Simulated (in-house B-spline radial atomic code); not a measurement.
Settings and results of a run for the lead ion Pb⁶⁺. Computed with a radial B-spline atomic code at the basis-set limit: scalar-relativistic (X2C) BP86, spin-polarised, spherical fractional occupations, Fermi nucleus of rms radius 5.5012 fm.

Command:
```bash
python run_scf.py task.json out
```
Settings (nuclear radius in fm, mass in u):
```
Z                82
configuration    [Xe] 4f14 5d8
hamiltonian      x2c
method           b88,p86
spin_polarised   True
nucleus          fermi
rms_radius       5.5012
atomic_mass      207.97665
speed_of_light   137.035999084
```

Output (hartree, bohr):
```
 radial grid: 67 intervals, B-splines of order 8, outer radius 21.6418 bohr

 iter        energy (Eh)    residual
    1      -20873.077723    7.93e-01
    2      -20877.468710    3.02e-01
    3      -20879.301856    6.91e-02
    4      -20879.384665    2.36e-02
    5      -20879.393116    8.71e-03
    6      -20879.394563    5.53e-04
    7      -20879.394565    4.50e-04
    8      -20879.394569    1.47e-05
    9      -20879.394569    1.71e-06
   10      -20879.394569    4.15e-08

 total energy                    -20879.39457
 kinetic                           24310.8988
 electron-nucleus                 -52647.2319
 Hartree                            7851.8504
 exchange-correlation               -394.9118

 orbital      occ     eigenvalue          <r>       <r^2>       <1/r>       r_max
 1s up      1.000     -3228.4218    0.0151856 0.000327207     113.535    0.008833
 1s down    1.000     -3228.4219    0.0151856 0.000327207     113.535    0.008833
 2s up      1.000      -579.7572    0.0667096  0.00533655     26.7729     0.05697
 2s down    1.000      -579.7485    0.0667093  0.00533652     26.7731     0.05697
 2p up      3.000      -500.4034    0.0607473   0.0045313      21.293     0.04689
 2p down    3.000      -500.3963    0.0607469  0.00453125     21.2932     0.04689
 3s up      1.000      -141.4443      0.17397   0.0347686     9.57856      0.1613
 3s down    1.000      -141.4409     0.173968   0.0347677     9.57859      0.1613
 3p up      3.000      -118.5519     0.175499   0.0358345     8.13938      0.1609
 3p down    3.000      -118.5481     0.175497   0.0358333     8.13941      0.1609
 3d up      5.000       -94.0007     0.159858   0.0299159     7.49916      0.1313
 3d down    5.000       -93.9943     0.159858   0.0299159     7.49908      0.1313
 4s up      1.000       -34.2933     0.384218    0.166793     4.00278      0.3629
 4s down    1.000       -34.2851     0.384234    0.166801     4.00233      0.3629
 4p up      3.000       -26.7380     0.408768    0.190044     3.46492      0.3818
 4p down    3.000       -26.7303     0.408761    0.190024     3.46467      0.3818
 4d up      5.000       -17.6708     0.431008    0.214492     3.07732      0.3888
 4d down    5.000       -17.6618     0.430923    0.214375     3.07755      0.3888
 5s up      1.000        -8.1726     0.849153    0.806869     1.65124      0.7889
 5s down    1.000        -8.1245     0.847569    0.804034     1.65593      0.7876
 5p up      3.000        -6.0376     0.959322     1.03413     1.39844      0.8766
 5p down    3.000        -5.9809     0.957866     1.03144     1.40196      0.8749
 4f up      7.000        -7.8111     0.453403    0.245967     2.67684      0.3498
 4f down    7.000        -7.7998     0.452843    0.245201     2.67879      0.3498
 5d up      5.000        -3.5292      1.19331     1.61789     1.09043       1.046
 5d down    3.000        -3.4677      1.19514     1.62474     1.09008       1.044
```


One-electron X2C: radii and densities carry no picture-change correction, so inner-shell <1/r> comes out high (for 1s by about 2 % at Z = 33, 5 % at 54, 10 % at 75, 30 % at 118) and <r> low.

The calculation behind this took 0.23 s of wall time on one thread (processor not recorded).
